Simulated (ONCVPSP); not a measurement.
Pseudopotential generation for silver: ONCV, PBE, fully relativistic.

| Quantity | Value |
| --- | --- |
| Element | silver |
| Generator | ONCVPSP 4.0.1 |
| Type | optimised norm-conserving Vanderbilt (ONCV) |
| Functional | PBE |
| Relativity | fully relativistic |
| Frozen core | [Kr] |
| Valence charge | 11 |
| Reference configuration | 4d10 5s1 |
| Partial waves | 5s: rc 2.05 bohr, ncon 5, nbas 9, qcut 3.3 1/bohr, 1 projector; p scattering state at 0.31 Ha: rc 1.75 bohr, ncon 3, nbas 8, qcut 3.9 1/bohr, 2 projectors, debl 3.8 Ha; 4d: rc 1.70 bohr, ncon 4, nbas 9, qcut 9.1 1/bohr, 2 projectors, debl 2.5 Ha |
| Local potential | polynomial inside 1.05 bohr (lpopt 3, dvloc0 4 Ha) |
| Core correction | polynomial model core, fcfact 0.5 |

Open shells are filled in proportion to 2j + 1.

All-electron outer shells of the reference configuration (PBE, scalar-relativistic, ld1.x):

```json
{"shell": "4p", "level (eV)": "-58.57", "outermost node (bohr)": "0.44", "outermost maximum (bohr)": "0.87"}
{"shell": "4d", "level (eV)": "-7.44", "outermost node (bohr)": "0.43", "outermost maximum (bohr)": "1.04"}
{"shell": "5s", "level (eV)": "-4.40", "outermost node (bohr)": "1.11", "outermost maximum (bohr)": "2.49"}
```

What the tests gave:

```
Cutoffs needed             : 29 Ha and 49 Ha (the cutoffs (Ha) at which the residual kinetic energy of the hardest occupied pseudo-wave falls to 1 and 0.1 mHa per electron) The cutoffs count occupied waves only; projector 2 of the p channel, the hardest unoccupied one, needs 102 Ha at the loose tolerance.
Ghost test                 : ghosts flagged at negative energy: s at -106.9 eV, p3/2 at -8.2 eV, p1/2 at -4.4 eV; GHOST(+) flags only above 600 eV; a true bound ghost makes a file unfit for plane-wave use
Configuration tests        : 2 of 4 tests not solved or not reliable
rms error of d²Exc/dni dnj : 6.60 mHa without and 1.98 mHa with the model core
```

Generation and tests took about 4.4 s on one core of a shared server CPU.
